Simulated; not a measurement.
`C[SiH](S)CS` + `[OH][AlH2]` → `C[SiH](S)[AlH][OH]` + CH₃SH  (formal exchange of groups at the Si–C bond)

Calculated with an electronic-structure code (gas phase, PBE0-D4/def2-TZVP geometries, no zero-point term in ΔE). CCSD(T)/CBS adds triple-zeta CCSD(T) − MP2 to the extrapolated MP2 energy (def2 sets, frozen cores). This one scheme is used for every species. Each species was taken in one conformer, which may not be the lowest. Close contacts that the SMILES don't draw, and that count in the energies: Al···S 2.63 Å in `C[SiH](S)[AlH][OH]`.

```tsv
species	CCSD(T)/def2-TZVPP energy (Eh)
`C[SiH](S)CS`	-1165.44875
`[OH][AlH2]`	-318.97247
`C[SiH](S)[AlH][OH]`	-1046.25313
CH₃SH	-438.16519
```

Question: Work out ΔE.

Answer: ΔE = (-1046.25313) + (-438.16519) − (-1165.44875) − (-318.97247) = 0.00290 Eh = +7.6 kJ/mol. CCSD(T)/CBS gives +9.1 kJ/mol.

Largest T1 diagnostic among the species: 0.012.

The D4 term adds +4.4 kJ/mol with B3LYP and +2.6 kJ/mol with PBE0; it sums over pairs of atoms, weighted by their polarisabilities, and B3LYP, whose exchange is more repulsive, gets the larger term. From PBE to PBE0 (25 % exact exchange), in def2-TZVPP and without D4, ΔE moves by +5.6 kJ/mol. In def2-TZVPP, CCSD(T) changes the Hartree–Fock value by −14.2 kJ/mol (the triples alone add −2.5 kJ/mol) and MP2 changes it by −7.1 kJ/mol.

B3LYP here is the variant with VWN-RPA as its local correlation; programs differ in this.

Wall times of runs on species here (5 to 13 atoms): PBE0-D4/def2-TZVPP single point (4 runs), 0.35 to 5.5 s each; PBE0-D4/def2-TZVP vibrational analysis (2 runs), 7.5 to 22 s each; PBE0-D4/def2-TZVP relaxation (4 runs), 2.7 to 50 s each; CCSD(T)/def2-TZVPP single point (4 runs), 1.4 s to 5.3 min each. They ran on 2 to 4 threads of various Arm Neoverse and Intel Xeon processors (where recorded). Some hosts were shared, and the program was a development build.
